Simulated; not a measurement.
Basis sets compared for the cluster Bi3S3⁺. Total charge 1; singlet. Geometry PBE-D4/def2-SVP. The program on 4 threads of Arm Neoverse N1 on a shared host; times are rough, and most runs start from earlier orbitals.

```
atom   x (Å)   y (Å)   z (Å)
 Bi1   1.516  -1.341  -0.814
 Bi2  -0.661   2.322  -0.477
 Bi3  -0.158  -1.290   1.752
  S4  -0.931  -2.028  -0.568
  S5  -0.964   1.201   1.711
  S6   1.199   1.135  -1.604
```

In the def2 sets Bi takes a core potential; there is no spin–orbit coupling. The restricted singlet is unstable towards broken spin symmetry in Hartree–Fock (as tested in another run); at PBE-D4/def2-SVP, PBE-D4/def2-TZVP, PBE0-D4/def2-SVP, PBE0-D4/def2-TZVP this wasn't settled. Another isomer (singlet) lies 0.28 eV lower at PBE0-D4/def2-TZVP; other spin states weren't run for this one.

| level | functions | energy (Eh) | HOMO (eV) | LUMO (eV) | wall time |
| --- | --- | --- | --- | --- | --- |
| PBE-D4/def2-SVP | 132 | -1837.6620 | -9.84 | -8.37 | 3 s |
| PBE0-D4/def2-SVP | 132 | -1837.6519 | -10.62 | -7.92 | 5.5 s |

Problem. Estimate the rows for PBE-D4/def2-TZVP (with forces), PBE0-D4/def2-TZVP.

Solution. 
```tsv
level	functions	energy (Eh)	HOMO (eV)	LUMO (eV)	wall time
PBE-D4/def2-TZVP (with forces)	261	-1838.1091	-9.78	-8.36	9 s
PBE0-D4/def2-TZVP	261	-1838.0933	-10.53	-7.88	23 s
```
